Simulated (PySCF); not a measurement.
Gas-phase reaction: 2 CF3Br + F2 = Br2 + 2 CF4

Method: PySCF energies plus ideal-gas RRHO corrections (1 bar). † marks an energy on the PBE0/def2-TZVP geometry and frequencies. MP2 and CCSD(T) freeze the core. All species are closed-shell singlets. Br: all electrons, no relativistic terms. MP2 isn't extrapolated to the basis-set limit; its ΔH°(298 K) is -579.7 kJ in def2-SVP and -544.9 kJ in def2-TZVPP. CCSD(T) isn't extrapolated to the basis-set limit; its ΔH°(298 K) is -562.7 kJ in def2-SVP and -531.1 kJ in def2-TZVPP. The harmonic model lacks anharmonicity and excited electronic states, which grow with temperature; levels with a mode under 35 cm⁻¹ are left out.

```json
[
 {"level": "CCSD(T)/def2-SVP†", "ΔE electronic, kJ": "-570", "ΔH°(298 K), kJ": "-563", "ΔS°(298 K), J/K": "-29", "ΔG°(1800 K), kJ": "-500"},
 {"level": "CCSD(T)/def2-TZVPP†", "ΔE electronic, kJ": "-538", "ΔH°(298 K), kJ": "-531", "ΔS°(298 K), J/K": "-29", "ΔG°(1800 K), kJ": "-468"},
 {"level": "HF/def2-TZVP†", "ΔE electronic, kJ": "-638", "ΔH°(298 K), kJ": "-631", "ΔS°(298 K), J/K": "-29", "ΔG°(1800 K), kJ": "-568"},
 {"level": "MP2/def2-SVP†", "ΔE electronic, kJ": "-587", "ΔH°(298 K), kJ": "-580", "ΔS°(298 K), J/K": "-29", "ΔG°(1800 K), kJ": "-517"},
 {"level": "PBE0/def2-QZVP†", "ΔE electronic, kJ": "-547", "ΔH°(298 K), kJ": "-541", "ΔS°(298 K), J/K": "-29", "ΔG°(1800 K), kJ": "-478"},
 {"level": "PBE0/def2-SVP†", "ΔE electronic, kJ": "-572", "ΔH°(298 K), kJ": "-565", "ΔS°(298 K), J/K": "-29", "ΔG°(1800 K), kJ": "-502"},
 {"level": "r2SCAN/def2-TZVP†", "ΔE electronic, kJ": "-528", "ΔH°(298 K), kJ": "-521", "ΔS°(298 K), J/K": "-29", "ΔG°(1800 K), kJ": "-459"}
]
```
ΔH° is lowest at HF/def2-TZVP† and highest at r2SCAN/def2-TZVP†. No reference value is set beside these.
